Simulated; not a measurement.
The nitrogen ion N+, configuration [He] 2s2 2p1 3d1 (not the ground configuration).

Calculated with a radial shooting solver on a logarithmic mesh with Libxc functionals: non-relativistic Kohn-Sham, PBEsol, spin-polarised, spherical densities, point nucleus; open shells are filled with parallel spins first.

Energy parts (eV):
| part | energy |
|---|---|
| total | -1440.031 |
| kinetic | 1436.195 |
| electron-nucleus | -3257.466 |
| Hartree | 534.373 |
| exchange-correlation | -153.133 |

Orbitals (lengths in bohr, moments of r in powers of bohr; r(max) is where P^2 peaks):
orbital,occ.,eigenvalue (eV),<r>,r(max)
1s up,1,-415.5251,0.2303,0.1488
1s down,1,-414.6890,0.2298,0.1487
2s up,1,-43.3101,1.173,0.9571
2s down,1,-40.8557,1.187,0.9642
2p up,1,-31.8115,1.139,0.8581
2p down,0,-29.2788,1.162,0.8708
3d up,1,-4.6301,4.708,4.119

The highest occupied level is 3d up at -4.630 eV. The configuration is held as typed, so some empty levels lie below it. The spin density at the nucleus is -0.0721 e/bohr^3 (1s -0.2824, 2s 0.2102), a Fermi contact field of -3.78 T. Virial ratio -V/T = 2.00267. Spin moment in Bohr magnetons: 2. The electron density at the nucleus is 208.7 e/bohr^3.

Run time: the run behind this needed 0.05 s of wall time on one thread (processor not recorded).
